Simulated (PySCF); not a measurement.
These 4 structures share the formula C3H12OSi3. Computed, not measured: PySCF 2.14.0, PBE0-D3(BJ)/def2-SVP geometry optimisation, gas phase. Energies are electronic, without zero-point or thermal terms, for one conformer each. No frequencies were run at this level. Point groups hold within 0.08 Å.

Question: Rank from lowest to highest electronic energy at this level (kcal/mol).
A. `[SiH3:1][SiH2:2][O:3][SiH2:4][CH:5]1[CH2:6][CH2:7]1` with Si1–Si2–O3–Si4 180°, Si2–O3–Si4–C5 174°, O3–Si4–C5–C6 -152°
B. `[CH2:1]=[CH:2][CH2:3][Si@H:4]([SiH3:5])[O:6][SiH3:7]` with C1–C2–C3–Si4 97°, C2–C3–Si4–Si5 60°, C3–Si4–O6–Si7 75°
C. `[CH2:1]=[CH:2][CH2:3][SiH2:4][O:5][SiH2:6][SiH3:7]` with C1–C2–C3–Si4 -110°, C2–C3–Si4–O5 58°, C3–Si4–O5–Si6 2°, Si4–O5–Si6–Si7 51°
D. `[CH3:1][C:2](=[O:3])[SiH2:4][CH:5]([SiH3:6])[SiH3:7]` with C1–C2–Si4–C5 -163°, C2–Si4–C5–Si6 -50°

Answer: B (0.0), C (0.9), A (2.8), D (32.0).

As drawn, the lowest has an Si–O bond, an Si–Si bond and a C=C bond outside aromatic rings, which the highest lacks; the highest has a C=O bond, which the lowest lacks. Neighbours under 2.5 kcal/mol apart (C=CC[Si@H]([SiH3])O[SiH3] and C=CC[SiH2]O[SiH2][SiH3]; C=CC[SiH2]O[SiH2][SiH3] and [SiH3][SiH2]O[SiH2]C1CC1) can change places with a better method, another conformer or zero-point energy.

```
                     SMILES       E (Eh)  E rel (kcal/mol)  dipole (D)  point group       A, B, C (MHz)
  C=CC[Si@H]([SiH3])O[SiH3]  -1064.28836               0.0        0.91           C1   1377, 1171, 825.4
    C=CC[SiH2]O[SiH2][SiH3]  -1064.28694               0.9        0.87           C1  1655, 967.3, 760.3
   [SiH3][SiH2]O[SiH2]C1CC1  -1064.28386               2.8        0.88           C1  2936, 572.4, 503.4
CC(=O)[SiH2]C([SiH3])[SiH3]  -1064.23742              32.0        2.60           C1  1830, 981.3, 841.7
```

How do the relative energies change in single points at PBE0/pcSseg-1 (no added dispersion term) on the same geometries?

```
                     SMILES  PBE0-D3(BJ)/def2-SVP (kcal/mol)  PBE0/pcSseg-1 (kcal/mol)  shift
  C=CC[Si@H]([SiH3])O[SiH3]                              0.0                       0.0    0.0
    C=CC[SiH2]O[SiH2][SiH3]                              0.9                       0.5   -0.4
   [SiH3][SiH2]O[SiH2]C1CC1                              2.8                       1.8   -1.0
CC(=O)[SiH2]C([SiH3])[SiH3]                             32.0                      33.1   +1.1
```

Each column counts from its own lowest isomer. The order is unchanged; the largest shift is 1.1 kcal/mol.

As an exercise, what shares would exp(−E/RT) give at 1000 K from these electronic energies alone (no entropy, no degeneracies)?

RT = 1.987 kcal/mol: C=CC[Si@H]([SiH3])O[SiH3] 53.2 %, C=CC[SiH2]O[SiH2][SiH3] 34.0 %, [SiH3][SiH2]O[SiH2]C1CC1 12.9 %, CC(=O)[SiH2]C([SiH3])[SiH3] under 0.1 %.

Wall times with 19 atoms in the input: PBE0/pcSseg-1 NMR shielding (4 runs), 30 to 52 s each; PBE0-D3(BJ)/def2-SVP geometry optimisation (4 runs), 2.6 to 4.8 min each. They ran on one thread of Arm Neoverse V2 (where recorded). Each time covers all that its run computed. Some hosts were shared with other jobs, which can slow a run.
